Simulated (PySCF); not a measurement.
Isomers of C7H14SSi, mass 158.059 u with the commonest isotopes. Level of theory: PBE0/pcSseg-1 in PySCF (dipole) on a GFN2-xTB geometry, gas phase. One conformer each, none proved a minimum here; rigid rotors.

Question: Order these by out-of-plane moment Σ m c² = (Ia + Ib − Ic)/2, largest first.
A. `[CH3:1][CH2:2][C@@H:3]1[CH2:4][C@:5]12[CH2:6][C@@H:7]2[S:8][SiH3:9]` with C1–C2–C3–C4 160°, C6–C7–S8–Si9 -158°
B. `[CH3:1][C:2]#[C:3][CH2:4][CH2:5][SiH2:6][S:7][CH2:8][CH3:9]` with C3–C4–C5–Si6 -178°, C4–C5–Si6–S7 179°, C5–Si6–S7–C8 -162°, Si6–S7–C8–C9 -70°
C. `[SiH3:1][S:2][C@@:3]12[CH2:4][CH2:5][CH2:6][CH2:7][C@@H:8]1[CH2:9]2` with Si1–S2–C3–C4 -80°, S2–C3–C4–C5 163°, C3–C4–C5–C6 -50°, C4–C5–C6–C7 68°, C5–C6–C7–C8 -50°
D. `[CH3:1][CH2:2][S:3][C@@H:4]1[CH2:5][Si@H:6]1[CH:7]1[CH2:8][CH2:9]1` with C1–C2–S3–C4 -75°, C2–S3–C4–C5 -68°, C5–Si6–C7–C8 -127°
E. `[CH2:1]=[CH:2][SiH2:3][CH2:4]/[C:5]([CH3:6])=[CH:7]/[S:8][CH3:9]` with C1–C2–Si3–C4 121°, C2–Si3–C4–C5 56°, Si3–C4–C5–C6 82°, C5–C7–S8–C9 166°

Answer: A (134.63 u·Å²), C (114.19 u·Å²), E (53.13 u·Å²), D (50.60 u·Å²), B (18.42 u·Å²).

Question: Order these by rotational constant C, largest first.
A. `[CH2:1]=[CH:2][SiH2:3][CH2:4]/[C:5]([CH3:6])=[CH:7]/[S:8][CH3:9]` with C1–C2–Si3–C4 121°, C2–Si3–C4–C5 56°, Si3–C4–C5–C6 82°, C5–C7–S8–C9 166°
B. `[CH3:1][C:2]#[C:3][CH2:4][CH2:5][SiH2:6][S:7][CH2:8][CH3:9]` with C3–C4–C5–Si6 -178°, C4–C5–Si6–S7 179°, C5–Si6–S7–C8 -162°, Si6–S7–C8–C9 -70°
C. `[CH3:1][CH2:2][S:3][C@@H:4]1[CH2:5][Si@H:6]1[CH:7]1[CH2:8][CH2:9]1` with C1–C2–S3–C4 -75°, C2–S3–C4–C5 -68°, C5–Si6–C7–C8 -127°
D. `[CH3:1][CH2:2][C@@H:3]1[CH2:4][C@:5]12[CH2:6][C@@H:7]2[S:8][SiH3:9]` with C1–C2–C3–C4 160°, C6–C7–S8–Si9 -158°
E. `[SiH3:1][S:2][C@@:3]12[CH2:4][CH2:5][CH2:6][CH2:7][C@@H:8]1[CH2:9]2` with Si1–S2–C3–C4 -80°, S2–C3–C4–C5 163°, C3–C4–C5–C6 -50°, C4–C5–C6–C7 68°, C5–C6–C7–C8 -50°

Answer: E (786.1 MHz), D (672.5 MHz), A (484.7 MHz), C (443.4 MHz), B (299.2 MHz).

Question: Order these by rotational constant B, smallest first.
A. `[CH3:1][CH2:2][C@@H:3]1[CH2:4][C@:5]12[CH2:6][C@@H:7]2[S:8][SiH3:9]` with C1–C2–C3–C4 160°, C6–C7–S8–Si9 -158°
B. `[SiH3:1][S:2][C@@:3]12[CH2:4][CH2:5][CH2:6][CH2:7][C@@H:8]1[CH2:9]2` with Si1–S2–C3–C4 -80°, S2–C3–C4–C5 163°, C3–C4–C5–C6 -50°, C4–C5–C6–C7 68°, C5–C6–C7–C8 -50°
C. `[CH2:1]=[CH:2][SiH2:3][CH2:4]/[C:5]([CH3:6])=[CH:7]/[S:8][CH3:9]` with C1–C2–Si3–C4 121°, C2–Si3–C4–C5 56°, Si3–C4–C5–C6 82°, C5–C7–S8–C9 166°
D. `[CH3:1][CH2:2][S:3][C@@H:4]1[CH2:5][Si@H:6]1[CH:7]1[CH2:8][CH2:9]1` with C1–C2–S3–C4 -75°, C2–S3–C4–C5 -68°, C5–Si6–C7–C8 -127°
E. `[CH3:1][C:2]#[C:3][CH2:4][CH2:5][SiH2:6][S:7][CH2:8][CH3:9]` with C3–C4–C5–Si6 -178°, C4–C5–Si6–S7 179°, C5–Si6–S7–C8 -162°, Si6–S7–C8–C9 -70°

Answer: E (312.5 MHz), D (460.5 MHz), C (608.0 MHz), A (709.8 MHz), B (848.4 MHz).

```tsv
SMILES	point group	Ia (u·Å²)	Ib (u·Å²)	Ic (u·Å²)	κ	μa (D)	μb (D)	μc (D)
CC#CCC[SiH2]SCC	C1	108.63	1617.15	1688.95	-0.99	0.14	1.01	0.54
CCS[C@@H]1C[Si@H]1C1CC1	C1	143.65	1097.47	1139.91	-0.99	1.42	1.66	0.09
CC[C@@H]1C[C@]12C[C@@H]2S[SiH3]	C1	308.76	711.99	751.49	-0.92	0.68	0.62	1.34
[SiH3]S[C@@]12CCCC[C@@H]1C2	C1	275.64	595.65	642.91	-0.88	1.52	1.22	0.40
C=C[SiH2]C/C(C)=C/SC	C1	317.69	831.18	1042.60	-0.78	0.06	0.91	1.19
```

Timing: 5 timed runs behind this (PBE0/pcSseg-1 NMR shielding; inputs of 23 atoms) needed 50 s to 2.4 min of wall time each (median 80 s), on one thread of various Arm Neoverse and Intel Xeon processors. The hosts were shared, so the times are rough.
